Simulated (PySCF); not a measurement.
## Computed properties of B(F)(Me)(NHMe) (C₂H₇BFN), SMILES N(B(C)F)C

B(F)(Me)(NHMe) (C2H7BFN), SMILES N(B(C)F)C. Coordinates come from a B3LYP-D3(BJ)/def2-SVP optimisation. The structure was generated by enumeration, and PubChem lists no compound with its InChIKey, so it may never have been made. One conformer was computed; it need not be the lowest. All values are computed for the isolated molecule unless a solvent is named; none is compared with measurement here.

**Structure.** The optimised structure has Cs symmetry. All 30 harmonic modes at B3LYP-D3(BJ)/def2-SVP (PySCF) are real, so it is a minimum. With heavy atoms numbered as in [B:1]([F:2])([CH3:3])[NH:7][CH3:8], the shortest bond between them is B1–F2 at 1.352 Å and the longest B1–C3 at 1.575 Å.

**Vibrations.** The strongest infrared lines (harmonic, unscaled, degenerate partners summed) lie at 1571 cm⁻¹ (262 km/mol, N 36 %, H 33 %, B 29 %), 1373 cm⁻¹ (161 km/mol, B 43 %, H 34 %, C 13 %), 1230 cm⁻¹ (76 km/mol, H 48 %, B 29 %, C 10 %, N 9 %). The softest mode is at 117 cm⁻¹ and the zero-point energy is 62.0 kcal/mol.

**Electronic structure.** B3LYP/def2-TZVP (PySCF) places the frontier levels at -7.30 and 0.45 eV, a gap of 7.75 eV, and gives a dipole moment of 2.20 D and a mean polarisability of 47.8 bohr³. PBE/def2-TZVP (PySCF) at the same geometry gives -6.15 and 0.03 eV, so its gap is 1.57 eV narrower. An orbital gap is neither the optical nor the fundamental gap.

**Excitations.** TDA-ωB97X/def2-SVPD (PySCF) has S1 at 7.21 eV (172 nm, f = 0.004, weak); the most intense of the 10 singlets computed lies at 8.77 eV (f = 0.45). T1 (TDA) is at 6.91 eV, 0.30 eV under S1. TDA-PBE/def2-SVPD (PySCF) puts S1 at 5.98 eV. No vertical singlet excitation falls in the visible range (under 3.1 eV).

**NMR.** GIAO shifts at PBE0/pcSseg-1 (PySCF) (non-relativistic, atoms alike by connectivity averaged): ¹³C from 1.5 to 30.4 ppm against TMS; ¹H from 0.5 to 3.0 ppm against TMS; ¹⁹F at -122.4 ppm against CFCl3; ¹¹B at 20.1 ppm against BF3.
